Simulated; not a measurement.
AlBrGeH4Si. Charge 0, multiplicity 1. The bonds changed during the relaxation, so this is another structure than the one it started from.

Cartesian coordinates in Å:
```
Br 1.5046 0.2093 1.7515
Si 1.1823 0.0756 -0.6694
Al -0.1888 -1.3511 0.6693
Ge -1.1099 0.6758 -0.4315
H 2.4210 0.7681 -1.1399
H -0.3306 -2.7422 1.3992
H -1.8306 0.3815 -1.7646
H -1.6480 1.9830 0.1853
```

(1) What are the harmonic wavenumbers in cm⁻¹ at PBE0-D4/def2-TZVP (finite differences of forces, unscaled)? (An estimate is asked.)

(2) Is this a minimum?

(3) Give the ideal-gas thermochemistry at 298.15 K and 1 bar (rigid rotor, harmonic oscillator; point group C1, symmetry number 1).

(4) And at 400, 500, 600, 800 and 1000 K?

## Answers

(1) The calculation gave: 97, 147, 235, 286, 306, 328, 395, 440, 472, 520, 542, 568, 609, 836, 1947, 2096, 2118, 2158.

(2) Yes, all 18 modes are real.

(3) Zero-point energy 84.3 kJ/mol; H(298) − E = 106.8 kJ/mol; entropy 369.3 J/(mol·K), of which translation 175.6, rotation 122.2, vibration 71.4; G(298) − E = -3.3 kJ/mol. Modes under 100 cm⁻¹ are hindered rotations or soft bends, so the harmonic entropy is rough.

(4) 
```csv
T (K),H − E (kJ/mol),S (J/mol/K),G − E (kJ/mol)
400,119.4,405.5,-42.8
500,132.8,435.4,-84.9
600,147.0,461.2,-129.8
800,177.0,504.4,-226.5
1000,208.8,539.8,-331.0
```

Wall-clock times of runs on this molecule (8 atoms): PBE0-D4/def2-TZVP relaxation, 27 s; PBE0-D4/def2-TZVP vibrational analysis, 96 s. They ran on 4 threads of Intel Xeon 6975P-C. The hosts were shared, so the times are rough. The program was a development build.
